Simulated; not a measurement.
Task: Species: Fr29+. Configuration: [Kr] 4d10 4f12. Method: scalar-relativistic Kohn-Sham, PBE, spin-unpolarised, spherical densities, point nucleus; computed with a radial shooting solver on a logarithmic mesh with Libxc functionals. Some entries of the table are withheld. Estimate them.

orbital  occ.  eigenvalue (hartree)  <1/r> (bohr^-1)
1s          2             -3759.575            111.6
2s          2             -713.8166            26.26
2p          6             -608.0932              (1)
3s          2                   (2)            9.728
3p          6             -169.6685              (3)
3d         10             -141.7485            8.084
4s          2                   (4)              (5)
4p          6             -60.69361            3.836
4d         10             -50.02161            3.499
4f         12             -38.57694            3.197

Result: 
(1) 2p <1/r> (bohr^-1): 22.51
(2) 3s eigenvalue (hartree): -199.4809
(3) 3p <1/r> (bohr^-1): 8.659
(4) 4s eigenvalue (hartree): -70.64588
(5) 4s <1/r> (bohr^-1): 4.284

Timing: the run behind this took 0.13 s of wall time on one thread (processor not recorded).
